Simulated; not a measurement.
Reaction (substitution at a C–S bond): `[CH3][AlH][S]C` + `N=CCO` → `COCC=N` + `[CH3][AlH][SH]`

Isolated molecules relaxed with PBE0-D4/def2-TZVP; ΔE leaves out vibrations. CCSD(T)/CBS is the MP2 limit (def2-TZVPP, def2-QZVPP) plus CCSD(T) − MP2 in def2-TZVPP, frozen cores. This one scheme is used for every species. Each species was taken in one conformer, which may not be the lowest.

`[CH3][AlH][S]C`:

Cartesian coordinates in Å:
```
C -0.117 1.380 1.039
Al 1.386 0.282 0.451
S 1.079 -1.401 -0.893
C -0.718 -1.390 -1.189
H -0.862 0.787 1.579
H 0.217 2.179 1.706
H -0.631 1.846 0.194
H 2.892 0.514 0.885
H -1.134 -2.343 -0.862
H -0.897 -1.272 -2.257
H -1.215 -0.583 -0.654
```

`N=CCO`:

Cartesian coordinates in Å:
```
N 0.973 1.055 0.227
C 0.396 0.250 -0.555
C -0.649 -0.663 -0.002
O -0.839 -0.478 1.362
H 1.666 1.632 -0.240
H 0.607 0.168 -1.627
H -1.584 -0.489 -0.557
H -0.351 -1.700 -0.222
H -0.218 0.225 1.615
```

`COCC=N`:

Cartesian coordinates in Å:
```
C -0.188 -1.662 -0.202
O -0.577 -0.590 -1.024
C 0.084 0.603 -0.706
C -0.352 1.178 0.615
N 0.374 1.728 1.489
H -0.743 -2.539 -0.532
H -0.416 -1.474 0.855
H 0.888 -1.863 -0.294
H 1.178 0.472 -0.711
H -0.174 1.315 -1.498
H -1.429 1.116 0.806
H 1.356 1.715 1.202
```

`[CH3][AlH][SH]`:

```xyz
8

C     0.776    1.114    0.161
Al   -0.091   -0.561   -0.305
S    -1.947   -1.088    0.727
H     1.789    0.936    0.537
H     0.228    1.672    0.923
H     0.879    1.757   -0.719
H     0.456   -1.581   -1.388
H    -2.090   -2.249    0.065
```

| level | ΔE (kJ/mol) |
| --- | --- |
| SCS-MP2/def2-QZVPP | 36.8 |
| HF/CBS(def2) | 22.9 |

Task: What does CCSD(T)/CBS give? (Estimate.)

Result: the program gave: +38.6 kJ/mol. The listed levels differ from it by -1.8, -15.7 kJ/mol.

Largest T1 diagnostic among the species: 0.012.

In def2-TZVPP, CCSD(T) changes the Hartree–Fock value by +10.2 kJ/mol (the triples alone add +1.9 kJ/mol) and MP2 changes it by +17.1 kJ/mol.

CCSD(T)/CBS has its own doubt, a few kJ/mol and more with outer-core shells, so smaller differences from it don't rank the levels.

Wall times of runs on species here (8 to 12 atoms): PBE0-D4/def2-TZVPP single point (4 runs), 2.4 to 3.9 s each on 2 to 4 threads; CCSD(T)/def2-QZVPP single point, 23 s on one NVIDIA H100 GPU, with 2 threads; MP2/def2-QZVPP single point (3 runs), 20 to 35 s each on 2 to 4 threads; PBE0-D4/def2-TZVP relaxation (4 runs), 21 s to 2 min each on 2 to 4 threads; CCSD(T)/def2-TZVPP single point (4 runs), 40 s to 2.8 min each on 2 to 4 threads; PBE0-D4/def2-TZVP vibrational analysis (3 runs), 1.7 to 4.1 min each on 2 threads. The processor was Arm Neoverse V1 (where recorded). Some hosts and some GPUs were shared with other jobs. The program was a development build.
